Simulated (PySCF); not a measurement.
## 29Si chemical shifts

PySCF calculation with PBE0/pcSseg-1 with gauge-including orbitals and coordinates at the GFN2-xTB level; in vacuum, fast rotation and ring inversion assumed for equivalent nuclei, no relativistic terms, one conformer.

Shieldings were converted by a linear fit to measured shifts: 29Si: δ = 279.94 − 0.822σ (rms 8.9 ppm, 72 shifts, 25.8 ppm with the 6 outliers that the fit left out vs TMS, solution or neat liquid). Occasional misses reach two or three times the rms, and more in compound classes unlike the fitted ones.

Question: Give the 29Si shifts of `O[Si]1(S[SiH3])SC=CS1`, `C=C1[SiH2][SiH2]O[SiH2][C@H]1Cl`, `CCCC(F)(F)[SiH2][SiH2]N`, `CC(C)C[Si@@H](O)[SiH2]S`, `COC(=S)CO[SiH3]`, `CC[C@@H](C[SiH3])[SiH2]C`, `CC[Si@@H](O)SC[SiH2]C`.

Answer: 
```json
{"compound": "[OH:1][Si:2]1([S:3][SiH3:4])[S:5][CH:6]=[CH:7][S:8]1", "environment": "Si2: silicon bonded to O, 3 S, in a 5-membered ring", "δ (ppm)": "24.6"}
{"compound": "[OH:1][Si:2]1([S:3][SiH3:4])[S:5][CH:6]=[CH:7][S:8]1", "environment": "Si4: silicon bonded to S, 3 H", "δ (ppm)": "-51.5"}
{"compound": "[CH2:1]=[C:2]1[SiH2:3][SiH2:4][O:5][SiH2:6][C@H:7]1[Cl:8]", "environment": "Si6: silicon bonded to C, O, 2 H, in a 6-membered ring", "δ (ppm)": "-21.2"}
{"compound": "[CH2:1]=[C:2]1[SiH2:3][SiH2:4][O:5][SiH2:6][C@H:7]1[Cl:8]", "environment": "Si4: silicon bonded to O, Si, 2 H, in a 6-membered ring", "δ (ppm)": "-24.4"}
{"compound": "[CH2:1]=[C:2]1[SiH2:3][SiH2:4][O:5][SiH2:6][C@H:7]1[Cl:8]", "environment": "Si3: silicon bonded to C, Si, 2 H, in a 6-membered ring", "δ (ppm)": "-69.9"}
{"compound": "[CH3:1][CH2:2][CH2:3][C:4]([F:5])([F:6])[SiH2:7][SiH2:8][NH2:9]", "environment": "Si8: silicon bonded to N, Si, 2 H", "δ (ppm)": "-48.9"}
{"compound": "[CH3:1][CH2:2][CH2:3][C:4]([F:5])([F:6])[SiH2:7][SiH2:8][NH2:9]", "environment": "Si7: silicon bonded to C, Si, 2 H", "δ (ppm)": "-64.7"}
{"compound": "[CH3:1][CH:2]([CH3:3])[CH2:4][Si@@H:5]([OH:6])[SiH2:7][SH:8]", "environment": "Si5: silicon bonded to C, O, Si, H", "δ (ppm)": "-5.5"}
{"compound": "[CH3:1][CH:2]([CH3:3])[CH2:4][Si@@H:5]([OH:6])[SiH2:7][SH:8]", "environment": "Si7: silicon bonded to S, Si, 2 H", "δ (ppm)": "-63.6"}
{"compound": "COC(=S)CO[SiH3]", "environment": "silicon bonded to O, 3 H", "δ (ppm)": "-37.1"}
{"compound": "[CH3:1][CH2:2][C@@H:3]([CH2:4][SiH3:5])[SiH2:6][CH3:7]", "environment": "Si6: silicon bonded to 2 C, 2 H", "δ (ppm)": "-40.6"}
{"compound": "[CH3:1][CH2:2][C@@H:3]([CH2:4][SiH3:5])[SiH2:6][CH3:7]", "environment": "Si5: silicon bonded to C, 3 H", "δ (ppm)": "-65.6"}
{"compound": "[CH3:1][CH2:2][Si@@H:3]([OH:4])[S:5][CH2:6][SiH2:7][CH3:8]", "environment": "Si3: silicon bonded to C, O, S, H", "δ (ppm)": "-1.4"}
{"compound": "[CH3:1][CH2:2][Si@@H:3]([OH:4])[S:5][CH2:6][SiH2:7][CH3:8]", "environment": "Si7: silicon bonded to 2 C, 2 H", "δ (ppm)": "-40.1"}
```

Time and hardware: 7 timed runs behind this (PBE0/pcSseg-1 NMR shielding; inputs of 14 to 23 atoms) took 34 to 98 s of wall time each (median 68 s), on one thread of various Arm Neoverse processors. The hosts were shared, so the times are rough.
